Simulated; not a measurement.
The same ligand exchange along the group B, Al, In.

Computed with an electronic-structure code on PBE0-D4/def2-TZVP structures; ΔE is electronic, products minus reactants. CBS: MP2 limit from def2 TZ/QZ plus the TZ coupled-cluster correction, frozen cores. This one scheme is used for every species. DFT in def2-TZVPP. B3LYP here is the variant with VWN-RPA as its local correlation; programs differ in this. Elements past krypton have def2 core potentials. For In outer-core shells are correlated without core-valence functions, which leaves a few kJ/mol of doubt a bond. Each species was taken in one conformer, which may not be the lowest.

```tsv
reaction	B3LYP-D4 (eV)	LDA (SPW92) (eV)	PBE0-D4 (eV)	CCSD(T)/CBS(def2) (eV)
`BN=C=O` + `[SiH3]N[SiH3]` → `BN([SiH3])[SiH3]` + `N=C=O`	-0.10	-0.16	-0.12	-0.17
`O=C=[N][AlH2]` + `[SiH3]N[SiH3]` → `[AlH2][N]([SiH3])[SiH3]` + `N=C=O`	0.46	0.33	0.41	0.42
`O=C=[N][InH2]` + `[SiH3]N[SiH3]` → `[SiH3][N]([SiH3])[InH2]` + `N=C=O`	0.41	0.27	0.39	0.35
```

Largest T1 diagnostic: 0.018, for `N=C=O`.

Wall-clock times of runs on species here: PBE0-D4/def2-TZVP vibrational analysis (8 runs), 16 s to 3.5 min each. They ran on 2 to 4 threads of various AMD EPYC, Arm Neoverse and Intel Xeon processors (where recorded). Some shared hosts; development build.
